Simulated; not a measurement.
`[CH3][GeH2][C]#CF` + CH₃SH → `C[S][GeH2][CH3]` + `C#CF` at 700 K and 1 bar (ligand exchange at a Ge–C bond).

Gas-phase electronic energies from the program, PBE0-D4/def2-TZVP geometries. CCSD(T)/CBS adds triple-zeta CCSD(T) − MP2 to the extrapolated MP2 energy (def2 sets, frozen cores). This one scheme is used for every species. For Ge outer-core shells are correlated without core-valence functions, which leaves a few kJ/mol of doubt a bond. Scalar relativity is left out up to krypton. One conformer a species, not always the lowest.

| species | CCSD(T)/CBS energy (Eh) | H − E (kJ/mol) | S (J/(mol·K)) |
| --- | --- | --- | --- |
| `[CH3][GeH2][C]#CF` | -2292.97901 | 247.3 | 469.8 |
| CH₃SH | -438.22835 | 160.2 | 309.0 |
| `C[S][GeH2][CH3]` | -2554.83183 | 323.9 | 490.2 |
| `C#CF` | -176.38388 | 89.3 | 279.4 |

H − E and S are ideal-gas, rigid-rotor, harmonic terms from PBE0-D4/def2-TZVP, for one conformer and one mirror image of each species. 1 Eh = 2625.50 kJ/mol, R = 8.31446 J/(mol·K).

Task: By hand: ΔE, ΔH, ΔS and ΔG.

Result: ΔE = (-2554.83183) + (-176.38388) − (-2292.97901) − (-438.22835) = -0.00835 Eh = -21.9 kJ/mol. Δ(H − E) = 323.9 + 89.3 − 247.3 − 160.2 = 5.7, so ΔH = -16.2 kJ/mol. ΔS = 490.2 + 279.4 − 469.8 − 309.0 = -9.2 J/(mol·K). ΔG = -16.2 − 700 × (-9.2)/1000 = -9.8 kJ/mol.

Task: By hand: the equilibrium constant, and the temperature at which ΔG would vanish if ΔH and ΔS stayed fixed.

Result: log₁₀ K = −ΔG/(RT ln 10) = 0.7. ΔG = 0 at ΔH/ΔS = 1761 K, though so small a ΔS makes that figure unsure.

TΔS isn't small against ΔH here. A doubt of 5 kJ/mol in ΔE shifts log₁₀ K by 0.4 here. Other conformers and mirror images would add mixing entropy, several J/(mol·K) or more a flexible species. Modes under 60 cm⁻¹, often nearly free rotors, make the harmonic entropy too high. These are equilibria of isolated gas molecules and say nothing of rates. Largest T1 diagnostic: 0.013 (customary marks: 0.02 for closed shells, 0.045 for open ones).

Wall-clock times of runs on species here (4 to 12 atoms): PBE0-D4/def2-TZVP relaxation (4 runs), 2.7 to 13 s each; PBE0-D4/def2-TZVP vibrational analysis (4 runs), 7.5 to 80 s each. They ran on 2 to 4 threads of various AMD EPYC and Intel Xeon processors. The hosts were shared with other jobs. The program was a development build.
